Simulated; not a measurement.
Consider the formal exchange of groups at the Hf–N bond: `C[N](C)[Hf]([OH])([Cl])[N](C)C` + `C#CC=C` → `C#[C][Hf]([OH])([Cl])[N](C)C` + `C=CN(C)C`.

Calculated with an electronic-structure code (gas phase, PBE0-D4/def2-TZVP geometries, no zero-point term in ΔE). CCSD(T)/CBS is the MP2 limit (def2-TZVPP, def2-QZVPP) plus CCSD(T) − MP2 in def2-TZVPP, frozen cores. DFT in def2-TZVPP. def2 core potentials past Kr. For Hf outer-core shells are correlated without core-valence functions, which leaves a few kJ/mol of doubt a bond. Each species was taken in one conformer, which may not be the lowest.

`C[N](C)[Hf]([OH])([Cl])[N](C)C`:

Cartesian coordinates in Å:
```
C -2.570 -0.619 1.221
N -1.326 -0.659 0.489
C -1.070 -1.946 -0.102
Hf -0.267 1.067 0.480
O 0.271 1.574 2.265
Cl -1.633 2.732 -0.575
N 1.391 0.702 -0.607
C 2.784 0.716 -0.240
C 1.175 0.427 -2.009
H -2.746 0.376 1.652
H -2.583 -1.340 2.052
H -3.432 -0.836 0.574
H -1.864 -2.232 -0.808
H -1.014 -2.738 0.660
H -0.123 -1.939 -0.644
H 0.177 1.506 3.211
H 3.260 -0.256 -0.434
H 2.898 0.941 0.822
H 3.343 1.472 -0.809
H 1.559 -0.564 -2.294
H 1.662 1.174 -2.651
H 0.106 0.443 -2.255
```

`C#CC=C`:

```xyz
8

C     0.811   -1.691   -0.985
C     0.404   -0.832   -0.248
C    -0.063    0.159    0.652
C    -0.635    1.302    0.276
H     1.168   -2.446   -1.645
H     0.068   -0.057    1.709
H    -0.973    2.020    1.012
H    -0.780    1.545   -0.770
```

`C#[C][Hf]([OH])([Cl])[N](C)C`:

```xyz
16

C    -2.778    1.964    1.122
C    -1.769    1.290    1.186
Hf    0.079    0.114    1.347
O    -0.243   -1.525    2.263
Cl    1.794    1.462    2.282
N     0.554   -0.350   -0.540
C     0.669   -1.610   -1.229
C     0.850    0.794   -1.376
H    -3.664    2.556    1.066
H    -0.376   -2.184    2.938
H     0.437   -2.436   -0.555
H     1.685   -1.762   -1.619
H    -0.022   -1.661   -2.081
H     1.878    0.760   -1.761
H     0.746    1.732   -0.815
H     0.161    0.856   -2.228
```

`C=CN(C)C`:

```xyz
14

C     0.952    0.520    1.771
C     0.554    0.845    0.536
N    -0.335    0.167   -0.261
C    -0.823   -1.100    0.204
C    -0.182    0.296   -1.688
H     1.605    1.191    2.311
H     0.636   -0.384    2.275
H     0.927    1.757    0.078
H    -1.249   -0.990    1.204
H    -1.608   -1.454   -0.466
H    -0.033   -1.867    0.254
H     0.088    1.324   -1.936
H    -1.126    0.063   -2.186
H     0.594   -0.368   -2.097
```

**Question.** Is it downhill or uphill in electronic energy at CCSD(T)/CBS, and by how much? (An estimate is asked.)

**Answer.** Computed: Uphill: ΔE = +10.7 kcal/mol.

**Question.** What do these levels give: r2SCANh-D4, ωB97M-V, B2PLYP, LC-ωPBE, HF/def2-SVP, HF/def2-QZVPP? (An estimate is asked.)

**Answer.** The program gave: r2SCANh-D4 10.1, ωB97M-V 9.2, B2PLYP 10.0, LC-ωPBE 9.2, HF/def2-SVP 8.7, HF/def2-QZVPP 7.5 kcal/mol.

Largest T1 diagnostic among the species: 0.015.

From BLYP to BHLYP (50 % exact exchange), in def2-TZVPP and without D4, ΔE moves by −1.0 kcal/mol. Leaving LDA and LC-ωPBE aside and taking each functional with its dispersion term where it has one, the values, not all of them listed here, spread over 1.9 kcal/mol, from ωB97M-V to BLYP-D4.

Wall times of runs on species here (8 to 22 atoms): BLYP-D4/def2-TZVPP single point (4 runs), 0.8 to 4.4 s each on 2 to 4 threads, plus one NVIDIA H100 GPU for 2 of the runs; LC-wPBE/def2-TZVPP single point (3 runs), 0.9 to 4.4 s each on 2 to 4 threads, plus one NVIDIA H100 GPU for 2 of the runs; r2SCANh-D4/def2-TZVPP single point (4 runs), 1.7 to 4.9 s each on 2 to 4 threads, plus one NVIDIA H100 GPU for 2 of the runs; wB97M-V/def2-TZVPP single point (4 runs), 3.3 to 12 s each on 2 to 4 threads, plus one NVIDIA H100 GPU for 2 of the runs; CCSD(T)/def2-TZVPP single point (4 runs), 16 s to 3.6 min each on 2 to 4 threads, plus one NVIDIA H100 GPU for 2 of the runs; PBE0-D4/def2-TZVP vibrational analysis (3 runs), 33 s to 3.2 min each on 2 to 4 threads, plus one NVIDIA H100 GPU for one of the runs. They ran on various AMD EPYC and Arm Neoverse processors. The hosts and some GPUs were shared, and the program was a development build.
